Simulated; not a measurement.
A set of 12 reactions (group exchange), with CCSD(T)/CBS values in kJ/mol:

```tsv
reaction	ΔE
`C#[C][SnH2][F]` + `C#C[SiH](Cl)Cl` → `C#C[Si](Cl)(Cl)C#C` + `[F][SnH3]`	-14.9
`Cl[BH][GaH2]` + `C1CO1` → `ClBC1CO1` + `[GaH3]`	-23.8
`[NH2][AlH][AlH2]` + `CC1=CN1` → `CC1=[C]([AlH2])N1` + `[NH2][AlH2]`	-60.7
`C[Se]B(Cl)Cl` + `B1CO1` → `C[Se]B1CO1` + `ClBCl`	8.9
`[BH2][SnH2][CH3]` + `C[SiH3]` → `[CH3][SnH2][CH2][SiH3]` + BH₃	-2.6
`NC[SiH2]S[SiH3]` + `CC=O` → `O=CC[SiH3]` + `NC[SiH2]S`	68.6
`O[SiH]([SiH3])[O][AlH2]` + `CCC` → `O[SiH2][SiH3]` + `CC(C)[O][AlH2]`	206.7
`[SiH3][AlH][S][SiH3]` + `BC=C` → `B/C=[CH]/[AlH][SiH3]` + `[SiH3]S`	130.7
`O=C[SiH]1N[SiH2]1` + `ClCC1CO1` → `Cl[SiH]1N[SiH2]1` + `O=CCC1CO1`	-169.1
`NB([SiH3])CF` + CH₄ → `CB(N)[SiH3]` + `CF`	10.9
`BCC=N` + `C=CC=C` → `C=CC=CC=N` + `BC`	-28.1
`BC(Cl)BO` + SiH₄ → `BC([SiH3])Cl` + `BO`	27.2
```

Computed with an electronic-structure code on PBE0-D4/def2-TZVP structures; ΔE is electronic, products minus reactants. CCSD(T)/CBS adds triple-zeta CCSD(T) − MP2 to the extrapolated MP2 energy (def2 sets, frozen cores). This one scheme is used for every species. Functionals use def2-TZVPP. def2 core potentials past Kr. For Ga, Se, Sn outer-core shells are correlated without core-valence functions, which leaves a few kJ/mol of doubt a bond. Scalar relativity is left out up to krypton. Each species was taken in one conformer, which may not be the lowest.

(1) Give the mean, mean absolute and largest difference (level minus CCSD(T)/CBS, kJ/mol) for: PBE-D4, r2SCAN-D4, ωB97X-V, PBE, r2SCAN, PBE0, HF/def2-TZVPP, SCS-MP2/def2-TZVPP, CCSD/def2-TZVPP, HF/def2-QZVPP, MP2/def2-QZVPP, SCS-MP2/def2-QZVPP, HF/CBS(def2), MP2/CBS(def2). (An estimate is asked.)

The largest T1 diagnostic in the set is 0.016, for `B1CO1` (customary mark 0.02).

CCSD(T)/CBS is a level of theory with its own doubt, and the functionals carry their triple-zeta basis error, so these figures describe this set and don't rank the functionals.

Results:

(1) The program gave:
```
             level  mean  mean absolute  largest
            PBE-D4   0.2            6.5    -17.2
         r2SCAN-D4  -1.5            6.0    -11.0
           ωB97X-V  -1.2            3.2     -8.0
               PBE   0.7            7.0     18.7
            r2SCAN  -1.3            5.8     11.6
              PBE0   0.3            4.6     15.5
     HF/def2-TZVPP  -2.1            6.3    -14.4
SCS-MP2/def2-TZVPP  -2.7            3.2     -8.8
   CCSD/def2-TZVPP  -0.9            2.8     -7.1
     HF/def2-QZVPP  -2.2            6.6    -14.2
    MP2/def2-QZVPP  -2.4            5.0    -13.1
SCS-MP2/def2-QZVPP  -2.1            3.0     -9.3
      HF/CBS(def2)  -2.2            6.6    -14.2
     MP2/CBS(def2)  -1.8            5.4    -13.1
```

Wall-clock times of runs on species here (4 to 14 atoms): PBE-D4/def2-TZVPP single point (48 runs), 0.3 to 11 s each on 2 to 4 threads, plus one NVIDIA H100 GPU for 2 of the runs; wB97X-V/def2-TZVPP single point (48 runs), 0.75 to 23 s each on 2 to 4 threads, plus one NVIDIA H100 GPU for 2 of the runs; MP2/def2-QZVPP single point (37 runs), 3.6 to 49 s each on 2 to 4 threads, plus one NVIDIA H100 GPU for 2 of the runs; PBE0-D4/def2-TZVP vibrational analysis (38 runs), 1.7 s to 4.8 min each on 2 to 4 threads. They ran on various AMD EPYC, Arm Neoverse and Intel Xeon processors (where recorded). Some hosts and some GPUs were shared, so the times are rough. The program was a development build.
